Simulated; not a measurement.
# Nudged elastic band run: ClH5OSSi

Input:

```yaml
crystal:
  periodic: [false, false, false]
  atoms:
    - { symbol: Si, position_ang: [-0.233167, -0.223771, -0.050272] }
    - { symbol: O, position_ang: [-0.449429, -0.052268, 1.586701] }
    - { symbol: H, position_ang: [-0.381711, -0.846728, 2.12649] }
    - { symbol: Cl, position_ang: [1.725059, -0.759889, -0.466946] }
    - { symbol: H, position_ang: [-0.51926, 1.09319, -0.656925] }
    - { symbol: H, position_ang: [-1.087379, -1.315109, -0.591573] }
    - { symbol: S, position_ang: [1.68554, 2.726158, 1.69345] }
    - { symbol: H, position_ang: [2.508638, 1.78824, 1.17919] }
    - { symbol: H, position_ang: [0.808809, 1.784976, 2.110086] }
basis:
  gaussian: { orbitals: def2-SVP }
hamiltonian:
  xc: pbe0
neb:
  order_check: false
  images: 2
  f_tol: 0.05
  max_iterations: 60
  climbing: true
  final_atoms:
    - { symbol: Si, position_ang: [0.61080609, 0.22129781, -0.21522388] }
    - { symbol: O, position_ang: [-0.77517095, 0.0661218, 2.35243241] }
    - { symbol: H, position_ang: [-1.54405166, 0.64745319, 2.35197547] }
    - { symbol: Cl, position_ang: [1.53151225, 0.09260241, -2.07459115] }
    - { symbol: H, position_ang: [-0.78669419, 0.65268854, -0.4478036] }
    - { symbol: H, position_ang: [0.78641476, -1.10451496, 0.41825938] }
    - { symbol: S, position_ang: [1.54588201, 1.79729085, 0.92355684] }
    - { symbol: H, position_ang: [2.73447589, 1.16415008, 1.03394318] }
    - { symbol: H, position_ang: [-0.0460742, 0.65770928, 2.58765235] }
  initial_path:
    images:
      - { positions_ang: [[-0.233167, -0.223771, -0.050272], [-0.449429, -0.052268, 1.586701], [-0.381711, -0.846728, 2.12649], [1.725059, -0.759889, -0.466946], [-0.51926, 1.09319, -0.656925], [-1.087379, -1.315109, -0.591573], [1.68554, 2.726158, 1.69345], [2.508638, 1.78824, 1.17919], [0.808809, 1.784976, 2.110086]] }
      - { positions_ang: [[-0.08142902, -0.07640545, -0.01346148], [-0.15622913, -0.00214546, 1.88541886], [-0.74324849, -0.44239488, 2.29109402], [1.91116692, -0.28161188, -0.62223744], [-0.62235794, 1.15962619, -0.55079953], [-0.83612566, -1.23136008, -0.5090039], [1.43698563, 2.19706125, 1.07042087], [2.42370167, 1.59012233, 1.42538877], [0.72463601, 1.28190699, 1.95338083]] }
      - { positions_ang: [[0.19989535, 0.07195082, -0.06844544], [-0.26480978, 0.0373178, 2.14066266], [-1.13069538, 0.05566552, 2.36625585], [1.84665134, 0.00255192, -1.15811916], [-0.71150267, 1.01279237, -0.4810924], [-0.21152774, -1.16116207, -0.17239311], [1.39043297, 1.88743886, 0.81378982], [2.49898097, 1.38209236, 1.37697317], [0.43967495, 0.90615142, 2.11256961]] }
      - { positions_ang: [[0.61080609, 0.22129781, -0.21522388], [-0.77517095, 0.0661218, 2.35243241], [-1.54405166, 0.64745319, 2.35197547], [1.53151225, 0.09260241, -2.07459115], [-0.78669419, 0.65268854, -0.4478036], [0.78641476, -1.10451496, 0.41825938], [1.54588201, 1.79729085, 0.92355684], [2.73447589, 1.16415008, 1.03394318], [-0.0460742, 0.65770928, 2.58765235]] }
```

Run as:

```bash
$ dft run input.yaml --threads 2 --pin off --max-ram 3072MiB --backend cpu --events-out ev --progress --plain --runs-dir out
```

Output, in part (warnings, iteration lines, the closing report on the highest movable image, with atoms numbered from 0):

```
NEB end point (image 0): max|allowed force component| = 1.179e-2 eV/Å (the criterion of neb.relax_end_points is 1.000e-2)
NEB end point (image 3): max|allowed force component| = 1.630e-2 eV/Å (the criterion of neb.relax_end_points is 1.000e-2)
NEB iter   1: max|band force component| = 7.977e0 eV/Å  barrier→ = 3.0685 eV  barrier← = 2.8125 eV  Δτ_max = 0.2000 Å  (96 SCF iters)
NEB iter   2: max|band force component| = 2.118e0 eV/Å  barrier→ = 1.3640 eV  barrier← = 1.1081 eV  Δτ_max = 0.1985 Å  (56 SCF iters)
NEB iter   3: max|band force component| = 9.041e-1 eV/Å  barrier→ = 0.9098 eV  barrier← = 0.6538 eV  Δτ_max = 0.1982 Å  (53 SCF iters)
NEB iter   4: max|band force component| = 5.377e-1 eV/Å  barrier→ = 0.8097 eV  barrier← = 0.5538 eV  Δτ_max = 0.0949 Å  (52 SCF iters)
NEB iter   5: max|band force component| = 3.758e-1 eV/Å  barrier→ = 0.7895 eV  barrier← = 0.5336 eV  CI = image 2  Δτ_max = 0.1998 Å  (46 SCF iters)
NEB iter   6: max|band force component| = 9.289e-1 eV/Å  barrier→ = 1.0026 eV  barrier← = 0.7466 eV  CI = image 2  Δτ_max = 0.1001 Å  (50 SCF iters)
NEB iter   7: max|band force component| = 7.536e-1 eV/Å  barrier→ = 1.1012 eV  barrier← = 0.8453 eV  CI = image 2  Δτ_max = 0.1945 Å  (50 SCF iters)
NEB iter   8: max|band force component| = 8.266e-1 eV/Å  barrier→ = 1.3213 eV  barrier← = 1.0654 eV  CI = image 2  Δτ_max = 0.1953 Å  (54 SCF iters)
NEB iter   9: max|band force component| = 1.073e0 eV/Å  barrier→ = 1.3787 eV  barrier← = 1.1228 eV  CI = image 2  Δτ_max = 0.0714 Å  (51 SCF iters)
NEB iter  10: max|band force component| = 4.293e-1 eV/Å  barrier→ = 1.3320 eV  barrier← = 1.0761 eV  CI = image 2  Δτ_max = 0.0880 Å  (47 SCF iters)
NEB iter  11: max|band force component| = 2.142e-1 eV/Å  barrier→ = 1.3129 eV  barrier← = 1.0570 eV  CI = image 2  Δτ_max = 0.0798 Å  (47 SCF iters)
NEB iter  12: max|band force component| = 1.904e-1 eV/Å  barrier→ = 1.3112 eV  barrier← = 1.0553 eV  CI = image 2  Δτ_max = 0.0514 Å  (46 SCF iters)
NEB iter  13: max|band force component| = 1.557e-1 eV/Å  barrier→ = 1.3026 eV  barrier← = 1.0466 eV  CI = image 2  Δτ_max = 0.0384 Å  (47 SCF iters)
NEB iter  14: max|band force component| = 1.543e-1 eV/Å  barrier→ = 1.2993 eV  barrier← = 1.0433 eV  CI = image 2  Δτ_max = 0.0551 Å  (47 SCF iters)
NEB iter  15: max|band force component| = 5.075e-2 eV/Å  barrier→ = 1.2980 eV  barrier← = 1.0421 eV  CI = image 2  Δτ_max = 0.0126 Å  (46 SCF iters)
NEB iter  16: max|band force component| = 3.142e-2 eV/Å  barrier→ = 1.2981 eV  barrier← = 1.0421 eV  CI = image 2  Δτ_max = 0.0089 Å  (45 SCF iters)
NEB iter  17: max|band force component| = 2.694e-2 eV/Å  barrier→ = 1.2978 eV  barrier← = 1.0418 eV  CI = image 2  Δτ_max = 0.0000 Å  (74 SCF iters)
Total energy: -33340.26535580 eV, -1225.2321529822 hartree
Atom 0 at     0.144275     0.183667     0.025435 Å, force     0.008994    -0.001121    -0.018278 eV/Å
Atom 1 at    -0.032452     0.032247     1.850205 Å, force    -0.021018    -0.018888    -0.023263 eV/Å
Atom 2 at    -0.788098    -0.398310     2.281271 Å, force     0.006616     0.010124     0.027196 eV/Å
Atom 3 at     1.877828    -0.436767    -0.945388 Å, force    -0.007376     0.000665    -0.002096 eV/Å
Atom 4 at    -0.727146     1.201275    -0.621900 Å, force     0.009364    -0.002086    -0.000048 eV/Å
Atom 5 at    -0.644774    -1.088653    -0.138224 Å, force     0.005395     0.002335     0.006324 eV/Å
Atom 6 at     1.318154     2.141707     1.067550 Å, force     0.000754     0.005850     0.012196 eV/Å
Atom 7 at     2.498750     1.537969     1.327119 Å, force    -0.000146     0.001421    -0.005690 eV/Å
Atom 8 at     0.410562     1.021666     2.084133 Å, force    -0.002582     0.001700     0.003659 eV/Å
Dipole moment:    -0.461986    -0.285794     0.627866 e Å
```

It converged. The band force fell under the threshold earlier too, but the program's further tests of the path sent the band on. Another band between the same ends (5 images) ends at a top of the same energy, where a vibrational analysis finds 1 clearly imaginary mode. So few images can step over the top or miss a turn of the path. The orbitals stay closed-shell, which can raise the energy where a bond breaks towards radicals; this wasn't checked here.

Final band (atoms are numbered from 1 in the order of the input):

```csv
image,path coordinate (Å),energy (kJ/mol),Si1–O2 (Å),S7–H9 (Å),Si1–S7 (Å)
0,0.00,0.0,1.66,1.35,3.93
1,1.01,21.3,1.68,1.36,3.25
2,2.01,125.2,1.84,1.76,2.51
3,4.87,24.7,2.92,2.57,2.16
```

The run took 63 s on 2 threads of Arm Neoverse V2, on a shared host, peak memory 0.2 GiB.
